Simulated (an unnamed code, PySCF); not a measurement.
Molecule: N2O2 (charge 0, singlet). 
Coordinates optimised at B3LYP-D3(BJ)/def2-TZVP (unnamed code):
SMILES: N#[O+].[N-]=O
```xyz
4

N     -0.9993    -0.5840     0.0148
N      0.9802    -0.6155     0.0156
O     -1.2018     0.5440    -0.0138
O      1.2185     0.5056    -0.0128
```

Quantity: vertical ionisation energy (to the doublet state of charge +1; each state is the SCF solution reached for its spin; the UHF <S^2> is 0.99 for the doublet (pure: 0.75); for the singlet the Hartree-Fock reference is unstable and T1 is 0.019), in eV. Correlated levels leave the core frozen unless marked. Open shells are spin-unrestricted. No spin-orbit coupling. No relativistic terms. 

```csv
level,program,vertical ionisation energy (eV)
RI-HF/aug-cc-pVTZ,unnamed code,7.60
PBE/def2-TZVPD,unnamed code,8.81
B3LYP/def2-TZVPD,unnamed code,8.94
PBE0/def2-TZVPD,unnamed code,8.79
RI-MP2/aug-cc-pVTZ,unnamed code,9.37
SCS-MP2/aug-cc-pVDZ,unnamed code,9.21
```

For comparison, minus the highest occupied orbital energy (PySCF): 5.37 eV at TPSSh/def2-TZVPD, 8.84 eV at HF/def2-TZVPD, 7.22 eV at M06-2X/def2-TZVPD.
